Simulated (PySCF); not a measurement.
Someone meant to run CASSCF(8,9)/6-31G run with PySCF on H$_{5}$OSi$_{2}$, charge +1, singlet, geometry from GFN2-xTB (a state made from the parent by changing its charge).

Here is a job for PySCF.
```python
from pyscf import gto, scf, mcscf
import numpy

mol = gto.M(
    atom='''
Si    1.59767789   -0.38605624    0.26028172
O     0.11243835   -0.02796892    0.01370924
Si   -1.58641245    0.38358956   -0.25715555
H     2.04017186   -1.68079200   -0.21618058
H     2.39899319    0.60873978    0.94405947
H    -1.45384528    1.77783136   -0.65334778
H    -1.93080505   -0.56837444   -1.30273665
H    -2.11173788    0.12088019    1.07476526
''',
    basis='6-31g',
    charge=1,
    verbose=4,
)

mf = scf.RHF(mol)
mf.kernel()
mc = mcscf.CASSCF(mf, 9, 9)
mc.fix_spin_(ss=0.0)
mc.kernel()
occ = numpy.linalg.eigvalsh(mc.fcisolver.make_rdm1(mc.ci, mc.ncas, mc.nelecas))[::-1]
ss = mc.fcisolver.spin_square(mc.ci, mc.ncas, mc.nelecas)[0]
print('natural occupations', occ.round(4), ' <S^2>', round(ss, 4))
```

The log (banner, timings and long lists left out):

```
******** <class 'pyscf.scf.hf.RHF'> ********
method = RHF
initial guess = minao
damping factor = 0
level_shift factor = 0
DIIS = <class 'pyscf.scf.diis.CDIIS'>
diis_start_cycle = 1
diis_space = 8
diis_damp = 0
SCF conv_tol = 1e-09
SCF conv_tol_grad = None
SCF max_cycles = 50
direct_scf = True
direct_scf_tol = 1e-13
Set gradient conv threshold to 3.16228e-05
Initial guess from minao.
init E= -655.493140764434
  HOMO = -0.365799833101755  LUMO = -0.0398834371280179  gap/eV = 8.86864
cycle= 1 E= -655.176575400067  delta_E= 0.317  |g|= 0.517  |ddm|= 2.35
  HOMO = -0.611826316000367  LUMO = -0.20645395189123  gap/eV = 11.03074
cycle= 2 E= -655.232660146093  delta_E= -0.0561  |g|= 0.343  |ddm|= 0.788
  HOMO = -0.646266998323227  LUMO = -0.197033601155024  gap/eV = 12.22426
cycle= 3 E= -655.25549343403  delta_E= -0.0228  |g|= 0.0501  |ddm|= 0.26
  HOMO = -0.635189336558834  LUMO = -0.178462372791163  gap/eV = 12.42817
cycle= 4 E= -655.256298568309  delta_E= -0.000805  |g|= 0.00544  |ddm|= 0.0744
  HOMO = -0.63630132332351  LUMO = -0.179237620164926  gap/eV = 12.43734
cycle= 5 E= -655.256317753151  delta_E= -1.92e-05  |g|= 0.00142  |ddm|= 0.014
  HOMO = -0.636468342812658  LUMO = -0.179278050540751  gap/eV = 12.44078
cycle= 6 E= -655.256319294087  delta_E= -1.54e-06  |g|= 0.000421  |ddm|= 0.00302
  HOMO = -0.636525818350434  LUMO = -0.179184502151498  gap/eV = 12.44489
cycle= 7 E= -655.256319455645  delta_E= -1.62e-07  |g|= 8.47e-05  |ddm|= 0.0011
  HOMO = -0.636526725893827  LUMO = -0.179185659124859  gap/eV = 12.44488
cycle= 8 E= -655.256319463311  delta_E= -7.67e-09  |g|= 1.68e-05  |ddm|= 0.00027
  HOMO = -0.63653032319309  LUMO = -0.179184979273033  gap/eV = 12.44500
cycle= 9 E= -655.256319463567  delta_E= -2.56e-10  |g|= 2.3e-06  |ddm|= 5.38e-05
  HOMO = -0.636530146061037  LUMO = -0.179185195526096  gap/eV = 12.44499
Extra cycle  E= -655.256319463571  delta_E= -4.55e-12  |g|= 8.64e-07  |ddm|= 4.57e-06
converged SCF energy = -655.256319463571
Traceback (most recent call last):
  File "input.py", line 24, in <module>
  File "site-packages/pyscf/mcscf/mc1step.py", line 870, in kernel
  File "site-packages/pyscf/mcscf/casci.py", line 875, in check_sanity
  File "site-packages/pyscf/mcscf/casci.py", line 825, in ncore
AssertionError
```

Q: Find the mistake and give the fix.

A: The active electrons leave an odd number for the core. The run stops with an error: `AssertionError`. Mend: 8 active electrons.
```diff
 mf.kernel()
-mc = mcscf.CASSCF(mf, 9, 9)
+mc = mcscf.CASSCF(mf, 9, 8)
 mc.fix_spin_(ss=0.0)
```
The mended run converges to -655.36731 Eh.
